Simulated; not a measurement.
Ionisation ladder of argon, from Ar to Ar17+. Each ion is in the ground configuration listed by NIST, and IE = E(next ion) - E(this ion), with E = 0 for the bare nucleus. All-electron calculation, Dirac Kohn-Sham, BLYP, spin-unpolarised, spherical densities, finite nucleus; open shells fill j = l - 1/2 first; Fermi nuclear charge, rms radius 3.4274 fm. Program: a radial shooting solver on a logarithmic mesh with Libxc functionals.

| species | configuration | IE, Delta-SCF (eV) | -e(HOMO) (eV) | HOMO | IE, NIST (eV) | kind | error (eV) |
|---|---|---|---|---|---|---|---|
| Ar | [Ar] | 15.852 | 10.082 | 3p3/2 | 15.760 | exp. | +0.092 |
| Ar+ | [Ne] 3s2 3p5 | 28.427 | 21.896 | 3p3/2 | 27.630 | exp. | +0.797 |
| Ar2+ | [Ne] 3s2 3p4 | 42.337 | 35.178 | 3p3/2 | 40.74 | semi-emp. | +1.602 |
| Ar3+ | [Ne] 3s2 3p3 | 57.391 | 49.686 | 3p3/2 | 59.6 | semi-emp. | -2.189 |
| Ar4+ | [Ne] 3s2 3p2 | 73.754 | 65.541 | 3p1/2 | 74.8 | semi-emp. | -1.086 |
| Ar5+ | [Ne] 3s2 3p1 | 90.736 | 82.112 | 3p1/2 | 91.29 | exp. | -0.554 |
| Ar6+ | [Ne] 3s2 | 125.30 | 116.09 | 3s1/2 | 124.4 | semi-emp. | +0.9 |
| Ar7+ | [Ne] 3s1 | 143.98 | 134.55 | 3s1/2 | 143.46 | semi-emp. | +0.5 |
| Ar8+ | [Ne] | 423.93 | 394.67 | 2p3/2 | 422.6 | semi-emp. | +1.3 |
| Ar9+ | [He] 2s2 2p5 | 484.32 | 453.67 | 2p3/2 | 479.8 | semi-emp. | +4.6 |
| Ar10+ | [He] 2s2 2p4 | 547.38 | 515.41 | 2p3/2 | 540 | semi-emp. | +7.0 |
| Ar11+ | [He] 2s2 2p3 | 612.98 | 579.77 | 2p3/2 | 619.0 | semi-emp. | -6.0 |
| Ar12+ | [He] 2s2 2p2 | 684.04 | 649.54 | 2p1/2 | 685.5 | semi-emp. | -1.5 |
| Ar13+ | [He] 2s2 2p1 | 754.29 | 718.88 | 2p1/2 | 755.1 | semi-emp. | -0.8 |
| Ar14+ | [He] 2s2 | 857.21 | 826.93 | 2s1/2 | 855.5 | semi-emp. | +1.7 |
| Ar15+ | [He] 2s1 | 915.88 | 887.24 | 2s1/2 | 918.38 | theory | -2.5 |
| Ar16+ | [He] | 4147.7 | 4013.5 | 1s1/2 | 4120.7 | theory | +27.0 |
| Ar17+ | 1s1 | 4401.2 | 4280.6 | 1s1/2 | 4426.2 | theory | -25.0 |

Reference values: NIST Atomic Spectra Database (exp. = measured, semi-emp. = semi-empirical, theory = theoretical value adopted there). Errors are taken from the NIST values before rounding. The ionisation energy per charge of the ion left behind rises most, in proportion, at Ar16+ ([He]), from 57.243 to 243.98 eV. Against the entries that are not theoretical the mean signed error is +0.3 % and the largest +3.9 %. Spin polarisation and multiplet splitting are left out, so open shells lie too high by an amount that depends on their filling.

Beside tabulated values, note that spin-unpolarised runs miss the spin-polarisation part of the exchange energy of open shells.

Cost: 18 timed runs behind this took 0.02 to 0.09 s of wall time each (median 0.06 s), on one thread (processor not recorded).
